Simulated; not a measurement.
The numbers below are computed, except where a source is named.
Tm3+, configuration [Xe] 4f11 5f1 (not the ground configuration). Code: a radial shooting solver on a logarithmic mesh with Libxc functionals. Model: scalar-relativistic Kohn-Sham, r2SCAN, spin-polarised, spherical densities, finite nucleus; open shells are filled with parallel spins first (spin-orbit coupling, left out, can overturn this in heavy ions); meta-GGA in the generalised Kohn-Sham scheme; Fermi nuclear charge, rms radius 5.2256 fm.

Unscreened Slater integrals over Kohn-Sham orbitals (hartree). They are taken over the spin-up orbitals.

integral       value
F0(5f,5f)    0.21025
F2(5f,5f)    0.11406
F4(5f,5f)   0.075687
F6(5f,5f)   0.055821
F0(5f,4f)    0.27257
F2(5f,4f)   0.022978
F4(5f,4f)  0.0077458
F6(5f,4f)  0.0046080
G0(5f,4f)  0.0073965
G2(5f,4f)  0.0070649
G4(5f,4f)  0.0050112
G6(5f,4f)  0.0037536
F0(5f,5p)    0.26584
F2(5f,5p)   0.052420
G2(5f,5p)   0.014705
G4(5f,5p)   0.010143
F0(5f,5s)    0.26727
G3(5f,5s)  0.0061983
F0(4f,4f)     1.3109
F2(4f,4f)    0.62623
F4(4f,4f)    0.39354
F6(4f,4f)    0.28330
F0(4f,5p)    0.80193
F2(4f,5p)    0.26865
G2(4f,5p)    0.12907
G4(4f,5p)    0.10202
F0(4f,5s)    0.89437
G3(4f,5s)    0.15421
F0(5p,5p)    0.66386
F2(5p,5p)    0.35983
F0(5p,5s)    0.70638
G1(5p,5s)    0.47495
F0(5s,5s)    0.76118

Derived for the open shells (J is the average intra-shell exchange parameter used in DFT+U). 4f: F4/F2 = 0.628, F6/F2 = 0.452, J = (286 F2 + 195 F4 + 250 F6)/6435 = 0.05076 hartree. 5f: F4/F2 = 0.664, F6/F2 = 0.489, J = (286 F2 + 195 F4 + 250 F6)/6435 = 0.009532 hartree.

Run time: the calculation behind this took 0.25 s of wall time on one thread (processor not recorded).
